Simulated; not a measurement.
Results of a calculation; reference values are marked as such.
The caesium ion Cs4+, 51 electrons, occupied as [Kr] 4d10 5s2 5p3 (the NIST ground configuration).

Code: a radial shooting solver on a logarithmic mesh with Libxc functionals. Model: scalar-relativistic Kohn-Sham, exchange-only B88, spin-polarised, spherical densities, finite nucleus; open shells are filled with parallel spins first (spin-orbit coupling, left out, can overturn this in heavy ions); Fermi nuclear charge, rms radius 4.8041 fm.

Energy parts (eV):
part                  energy
total             -211727.81
kinetic            223143.15
electron-nucleus  -510290.19
Hartree             80555.26
exchange            -5136.02

Orbitals (lengths in bohr, moments of r in powers of bohr; <r^-3> diverges for s and p1/2):
orbital	occ.	eigenvalue (eV)	<1/r>	<r^2>	<r^-3>
1s up	1	-35844.98	59.39	0.0009251	-
1s down	1	-35844.81	59.39	0.0009250	-
2s up	1	-5658.625	13.64	0.01483	-
2s down	1	-5658.544	13.64	0.01483	-
2p up	3	-5081.147	13.00	0.01177	6590
2p down	3	-5081.004	13.00	0.01177	6589
3s up	1	-1209.645	4.916	0.1022	-
3s down	1	-1209.491	4.916	0.1022	-
3p up	3	-1023.790	4.668	0.1023	1284
3p down	3	-1023.615	4.668	0.1023	1284
3d up	5	-750.7871	4.423	0.08839	176.7
3d down	5	-750.6215	4.424	0.08837	176.7
4s up	1	-262.1051	2.020	0.5441	-
4s down	1	-261.7312	2.020	0.5434	-
4p up	3	-202.6209	1.857	0.6211	263.6
4p down	3	-202.2175	1.858	0.6191	263.8
4d up	5	-116.0154	1.587	0.8099	28.65
4d down	5	-115.4079	1.595	0.7984	28.89
5s up	1	-66.2278	0.7987	3.020	-
5s down	1	-62.7346	0.8089	2.992	-
5p up	3	-51.2544	0.6996	3.860	41.05
5p down	0	-47.5705	0.7006	3.911	41.61
5d up	0	-31.3718	0.5365	6.488	3.566
4f up	0	-30.3251	0.9382	2.567	2.194
4f down	0	-28.2620	0.9813	2.375	2.426
5d down	0	-28.2228	0.5115	7.115	3.152
6s up	0	-26.6632	0.3887	12.63	-
6p up	0	-21.8793	0.3411	16.38	11.42

The highest occupied level is 5p up at -51.254 eV. For comparison, the ionisation energy in NIST's Atomic Spectra Database is 56 eV (theoretical). In exact Kohn-Sham theory the highest level is minus the ionisation energy, but local and semilocal functionals leave it too shallow, through self-interaction and a potential that decays too fast; potentials with the right tail come closer.

Time and hardware: the calculation behind this needed 0.24 s on one thread of Arm Neoverse V2. The host was shared, so the time is rough.
